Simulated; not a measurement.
Gas-phase electronic energies from the program, PBE0-D4/def2-TZVP geometries. CCSD(T)/CBS adds triple-zeta CCSD(T) − MP2 to the extrapolated MP2 energy (def2 sets, frozen cores). This one scheme is used for every species. For As outer-core shells are correlated without core-valence functions, which leaves a few kJ/mol of doubt a bond. Scalar relativity is left out up to krypton. Each species was taken in one conformer, which may not be the lowest.

Reaction (substitution at a C–Si bond): `C=C[SiH2][AsH2]` + `[OH][AlH2]` → `C=C[O][AlH2]` + `[SiH3][AsH2]`

**Question.** Is it downhill or uphill in electronic energy at CCSD(T)/CBS, and by how much? (An estimate is asked.)

**Answer.** Computed: Uphill: ΔE = +67.7 kJ/mol.

**Question.** What do these levels give: MP2/def2-TZVPP, CCSD/def2-TZVPP, CCSD(T)/def2-TZVPP, MP2/def2-QZVPP, MP2/CBS(def2), CCSD/CBS(def2)? (An estimate is asked.)

**Answer.** The calculation gave: MP2/def2-TZVPP 70.7, CCSD/def2-TZVPP 62.0, CCSD(T)/def2-TZVPP 63.4, MP2/def2-QZVPP 73.1, MP2/CBS(def2) 75.0, CCSD/CBS(def2) 66.3 kJ/mol.

Largest T1 diagnostic among the species: 0.013.

In def2-TZVPP, CCSD(T) changes the Hartree–Fock value by +14.7 kJ/mol (the triples alone add +1.4 kJ/mol) and MP2 changes it by +22.0 kJ/mol. The D4 term adds +4.6 kJ/mol with B3LYP and +2.7 kJ/mol with PBE0; it sums over pairs of atoms, weighted by their polarisabilities, and B3LYP, whose exchange is more repulsive, gets the larger term.

B3LYP here is the variant with VWN-RPA as its local correlation; programs differ in this.

Wall-clock times of runs on species here (5 to 11 atoms): PBE0-D4/def2-TZVPP single point (4 runs), 0.7 to 3.6 s each on 2 to 4 threads; MP2/def2-QZVPP single point (3 runs), 6.5 to 27 s each on 2 to 4 threads; CCSD(T)/def2-QZVPP single point, 30 s on 2 threads; CCSD(T)/def2-TZVPP single point (4 runs), 2.9 s to 3 min each on 2 to 4 threads. The processor was Arm Neoverse V1 (where recorded). Some hosts were shared, and the program was a development build.
